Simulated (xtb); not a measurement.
CH2I, charge +1, singlet, geometry from GFN2-xTB (a state made from the parent by changing its charge); GFN1-xTB (xtb).

Here is a job for xtb.
```
$ xtb mol.xyz --gfn 1 --chrg 1 --grad --json

# file mol.xyz
4

C     -1.70027081    -0.01933978    -0.01336973
I      0.27737169     0.00315497     0.00218105
H     -2.26005831     0.91811032    -0.04479860
H     -2.23901642    -0.96928517     0.00942106
```

**Question.** Write the output that xtb gives for this input, abridged.

**Answer.** 
```
   ID    Z sym.   atoms
    1    6 C      1
    2   53 I      2
    3    1 H      3, 4

           -------------------------------------------------
          |                Calculation Setup                |
           -------------------------------------------------

           -------------------------------------------------
          |                 G F N 1 - x T B                 |
           -------------------------------------------------

          ...................................................
          :                      SETUP                      :
          :.................................................:
          :  # basis functions                  18          :
          :  # atomic orbitals                  17          :
          :  # shells                            9          :
          :  # electrons                        12          :
          :  # halogen bonds                     0          :
          :  max. iterations                   250          :
          :  Hamiltonian                  GFN1-xTB          :
          :  restarted?                      false          :
          :  GBSA solvation                  false          :
          :  PC potential                    false          :
          :  electronic temp.          300.0000000     K    :
          :  accuracy                    1.0000000          :
          :  -> integral cutoff          0.2500000E+02      :
          :  -> integral neglect         0.1000000E-07      :
          :  -> SCF convergence          0.1000000E-05 Eh   :
          :  -> wf. convergence          0.2000000E-04 e    :
          :  Broyden damping             0.4000000          :
          :  net charge                          1          :
          :  unpaired electrons                  0          :
          ...................................................

 iter      E             dE          RMSdq      gap      omega  full diag
   1     -6.4129030 -0.641290E+01  0.618E+00    3.34       0.0  T
   2     -6.3814781  0.314249E-01  0.966E+00    0.93       1.0  T
   3     -6.5955144 -0.214036E+00  0.306E+00    1.86       1.0  T
   4     -6.5342048  0.613097E-01  0.402E+00    1.31       1.0  T
   5     -6.5941923 -0.599875E-01  0.604E-01    2.01       1.0  T
   6     -6.5957188 -0.152653E-02  0.127E-01    1.92       1.0  T
   7     -6.5957873 -0.685063E-04  0.129E-02    1.90       3.9  T
   8     -6.5957879 -0.610099E-06  0.478E-03    1.89      10.5  T
   9     -6.5957880 -0.929196E-07  0.979E-05    1.89     510.6  T
  10     -6.5957880 -0.362474E-10  0.252E-05    1.89    1986.1  T

   *** convergence criteria satisfied after 10 iterations ***

         :::::::::::::::::::::::::::::::::::::::::::::::::::::
         ::                     SUMMARY                     ::
         :::::::::::::::::::::::::::::::::::::::::::::::::::::
         :: total energy              -6.542344739887 Eh    ::
         :: gradient norm              0.018287389934 Eh/a0 ::
         :: HOMO-LUMO gap              1.893127200069 eV    ::
         ::.................................................::
         :: SCC energy                -6.595788010377 Eh    ::
         :: -> electrostatic           0.159091302214 Eh    ::
         :: repulsion energy           0.054248080686 Eh    ::
         :: dispersion energy         -0.000804810196 Eh    ::
         :: halogen bond corr.         0.000000000000 Eh    ::
         :: add. restraining           0.000000000000 Eh    ::
         :: total charge               1.000000000000 e     ::
         :::::::::::::::::::::::::::::::::::::::::::::::::::::

           -------------------------------------------------
          |                Property Printout                |
           -------------------------------------------------

    * Orbital Energies and Occupations

         #    Occupation            Energy/Eh            Energy/eV
      -------------------------------------------------------------
         1        2.0000           -1.2174371             -33.1281
         2        2.0000           -0.9248453             -25.1663
         3        2.0000           -0.8392743             -22.8378
         4        2.0000           -0.8221916             -22.3730
         5        2.0000           -0.7786300             -21.1876
         6        2.0000           -0.7377946             -20.0764 (HOMO)
         7                         -0.6682234             -18.1833 (LUMO)
         8                         -0.5330588             -14.5053
         9                         -0.3901994             -10.6179
        10                         -0.3878661             -10.5544
        11                         -0.3761044             -10.2343
        12                         -0.3719153             -10.1203
        13                         -0.3285198              -8.9395
        14                         -0.3189289              -8.6785
        15                         -0.0053042              -0.1443
        16                          0.0660476               1.7972
        17                          0.0927125               2.5228
      -------------------------------------------------------------
                  HL-Gap            0.0695711 Eh            1.8931 eV
             Fermi-level           -0.7030090 Eh          -19.1298 eV

  Mulliken/CM5 charges         n(s)   n(p)   n(d)
     1C     0.23067  0.10432   1.171  2.598  0.000
     2I     0.45286  0.47975   1.984  4.560  0.004
     3H     0.15824  0.20797   0.842  0.000  0.000
     4H     0.15824  0.20797   0.842  0.000  0.000

Wiberg/Mayer (AO) data.
largest (>0.10) Wiberg bond orders for each atom

 ---------------------------------------------------------------------------
     #   Z sym  total        # sym  WBO       # sym  WBO       # sym  WBO
 ---------------------------------------------------------------------------
     1   6 C    3.701 --     2 I    1.769     4 H    0.966     3 H    0.966
     2  53 I    1.786 --     1 C    1.769
     3   1 H    0.979 --     1 C    0.966
     4   1 H    0.979 --     1 C    0.966
 ---------------------------------------------------------------------------

Topologies differ in total number of bonds
Writing topology from bond orders to xtbtopo.mol

 dipole moment from electron density (au)
     X       Y       Z
  -1.5839  -0.0180  -0.0125  total (Debye):    4.026

           -------------------------------------------------
          | TOTAL ENERGY               -6.542344739887 Eh   |
          | GRADIENT NORM               0.018287389934 Eh/α |
          | HOMO-LUMO GAP               1.893127200069 eV   |
           -------------------------------------------------

normal termination of xtb
```
